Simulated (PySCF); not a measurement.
## Two-component Hartree-Fock for Po³⁺ (polonium, charge +3)

Start: [Xe] 4f14 5d10 6s1 6p1 7s1; 6s1/2 filled at m_j = +1/2; 6p3/2 filled at m_j = +3/2; 7s1/2 filled at m_j = +1/2. Calculated with PySCF 2.14 in x2c-SVPall-2c with one added diffuse shell each of s, p type (8s12p7d2f, 93 functions): generalised Hartree-Fock with the X2C-1e Hamiltonian and a Gaussian nucleus; one run each with spin-orbit coupling (SO) switched off, then screened by Boettger's factors. This is a chosen level, not necessarily the ground level.

```
spinor shell  electrons  ε, spin-free (eV)  ε, screened SO (eV)  weight of nominal j (screened SO)  rms radius, screened SO (bohr)
       1s1/2          2           -93671.7             -93626.8                              1.000                          0.0175
       2s1/2          2           -17096.7             -17082.5                              1.000                          0.0706
       2p1/2          2           -14613.9             -16398.2                              1.000                          0.0596
       2p3/2          4           -14613.9             -13936.3                              1.000                          0.0682
       3s1/2          2            -4250.7              -4246.0                              1.000                           0.180
       3p1/2          2            -3533.5              -3937.2                              1.000                           0.172
       3p3/2          4            -3533.5              -3376.6                              1.000                           0.189
       3d3/2          4            -2808.5              -2876.6                              1.000                           0.166
       3d5/2          6            -2808.5              -2759.3                              1.000                           0.170
       4s1/2          2            -1056.0              -1054.7                              1.000                           0.393
       4p1/2          2            -817.18              -918.40                              1.000                           0.396
       4p3/2          4            -817.18              -777.68                              1.000                           0.431
       4d3/2          4            -540.55              -555.71                              1.000                           0.440
       4d5/2          6            -540.55              -529.43                              1.000                           0.447
       4f5/2          6            -235.78              -238.59                              1.000                           0.465
       4f7/2          8            -235.78              -232.73                              1.000                           0.467
       5s1/2          2            -231.66              -231.62                              1.000                           0.866
       5p1/2          2            -161.14              -181.34                              1.000                           0.922
       5p3/2          4            -161.14              -153.66                              1.000                            1.01
       5d3/2          4            -77.002              -79.200                              0.986                            1.22
       5d5/2          6            -77.002              -75.688                              0.991                            1.24
       6s1/2          1            -53.740              -53.786                              1.000                            2.02
       6p3/2          1            -38.477              -37.362                              1.000                            2.53
       7s1/2          1            -20.731              -20.798                              1.000                            4.35
```

```csv
quantity,spin-free,screened SO
E (hartree),-22170.99612,-22215.41832
M_J,5/2,5/2
⟨J²⟩,8.755,8.756
⟨L²⟩,2.004,2.206
⟨S²⟩,3.751,3.956
```

Each row is a mean over spinors that exchange with the open shell spreads, by up to 1.160 eV (5s1/2).

Breit and QED terms are absent; they matter most for the inner s and p1/2 levels.

Densities and radii are taken from the X2C orbitals without a picture-change correction, which distorts them close to the nucleus.

Without spin-orbit coupling the j labels of p, d and f shells carry no meaning; the spin-free column gives the mean over the occupied spinors of each nl shell.

Time and hardware: of two timed runs behind this, the shorter took 4.1 s of wall time and the longer 7.9 s, on one thread of Arm Neoverse V1. The hosts were shared, so the times are rough. Work shared with other runs, such as the integrals, isn't counted.
